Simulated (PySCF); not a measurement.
Orbital picture of AcB

CAM-B3LYP at R = 2.455 Å; Ac ANO-RCC-VDZP, B ANO-RCC-VDZP; spin-free X2C with a Gaussian nucleus (PySCF 2.14). State: quintet, about 0.1 electrons in the 5f shell (Mulliken). Only the outer orbitals are listed, counted within each symmetry.

| spin | orbital | occ. | ε (eV) | on Ac (%) | main shells (%) |
| --- | --- | --- | --- | --- | --- |
| α | 16σ | 1 | -23.60 | 94 | 94 Ac p |
| α | 9π | 1 | -23.39 | 100 | 100 Ac p |
| α | 9π | 1 | -23.39 | 100 | 100 Ac p |
| α | 17σ | 1 | -11.38 | 26 | 74 B s, 11 Ac d, 9 Ac s |
| α | 18σ | 1 | -5.49 | 59 | 46 Ac s, 37 B p, 11 Ac p |
| α | 10π | 1 | -5.44 | 49 | 50 B p, 44 Ac d |
| α | 10π | 1 | -5.44 | 49 | 50 B p, 44 Ac d |
| α | 19σ | 1 | -5.08 | 74 | 39 Ac d, 35 Ac s, 24 B p |
| α | 5δ | 0 | -0.49 | 100 | 100 Ac d |
| α | 5δ | 0 | -0.49 | 100 | 100 Ac d |
| α | 11π | 0 | -0.49 | 97 | 77 Ac p, 19 Ac d |
| β | 9π | 1 | -22.94 | 100 | 100 Ac p |
| β | 9π | 1 | -22.94 | 100 | 100 Ac p |
| β | 16σ | 1 | -22.67 | 96 | 96 Ac p |
| β | 17σ | 1 | -8.80 | 33 | 66 B s, 13 Ac s, 13 Ac d |
| β | 18σ | 0 | -1.81 | 96 | 73 Ac s, 16 Ac p |
| β | 10π | 0 | -0.41 | 76 | 76 Ac d, 24 B p |
| β | 10π | 0 | -0.41 | 76 | 76 Ac d, 24 B p |

Which are the highest filled and the lowest empty level, where do they sit, and how wide is the gap?

Highest filled α 19σ at -5.08 eV (in %: 39 Ac d, 35 Ac s, 24 B p); lowest empty β 18σ at -1.81 eV (in %: 73 Ac s, 16 Ac p); the gap at CAM-B3LYP is 3.27 eV.

The bond order (Mayer) is 2.16, the ⟨S²⟩ is 6.003 and the charge on Ac (Mulliken, basis-dependent) is 0.21. The charge on Ac (Löwdin, basis-dependent) is 0.18 and the dipole moment (positive dipole means Ac(−)B(+)) is -6.05 D. The polarisability along the bond is 175.4 bohr³ and the polarisability across the bond is 164.3 bohr³.

Spin–orbit coupling is left out, which matters for elements this heavy, above all for dissociation energies. The state is the lowest single determinant that the PBE0 search found; with open d or f shells the true ground state can be another one.
